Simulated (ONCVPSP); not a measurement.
# PBE ONCV dataset for Pd, fully relativistic all-electron reference.

```json
{
  "Element": "palladium (Pd)",
  "Generator": "ONCVPSP 4.0.1",
  "Type": "optimised norm-conserving Vanderbilt (ONCV)",
  "Functional": "PBE",
  "Relativity": "fully relativistic",
  "Frozen core": "[Ar] 3d10",
  "Valence charge": "18",
  "Reference configuration": "4s2 4p6 4d7 (charge +3)",
  "Partial waves": "4s: rc 1.50 bohr, ncon 4, nbas 8, qcut 9.3 1/bohr, 3 projectors, debl 1 Ha; 4p: rc 1.00 bohr, ncon 4, nbas 8, qcut 9 1/bohr, 2 projectors, debl 2.1 Ha; 4d: rc 1.75 bohr, ncon 4, nbas 9, qcut 7.2 1/bohr, 3 projectors, debl 3.9 Ha",
  "Local potential": "polynomial inside 0.75 bohr (lpopt 5, dvloc0 1 Ha)",
  "Core correction": "Teter function, parameters optimised by the program"
}
```

Open shells are filled in proportion to 2j + 1.

In the s channel the program set the typed energies aside and used -4.631, 0.050, 1.050 Ha. In the p channel the program set the typed energies aside and used -3.306, 0.250 Ha (j = l + 1/2; the other j can differ).

All-electron outer shells of the reference configuration (PBE, scalar-relativistic, ld1.x):

```tsv
shell	level (eV)	outermost node (bohr)	outermost maximum (bohr)
4s	-126.08	0.45	0.85
4p	-91.44	0.46	0.90
4d	-41.64	0.45	1.06
```

What the tests gave:

| Quantity | Value |
| --- | --- |
| Cutoffs needed | 59 Ha and 183 Ha (the cutoffs (Ha) at which the residual kinetic energy of the hardest occupied pseudo-wave falls to 1 and 0.1 mHa per electron) |
| Ghost test | no bound ghost flagged; GHOST(+) flagged for s at 196.9 eV |
| Configuration tests | 1 of 4 tests not solved or not reliable |
| rms error of d²Exc/dni dnj | 9.62 mHa without and 0.31 mHa with the model core |

Generation and tests took about 8.9 s on one core of a shared server CPU.
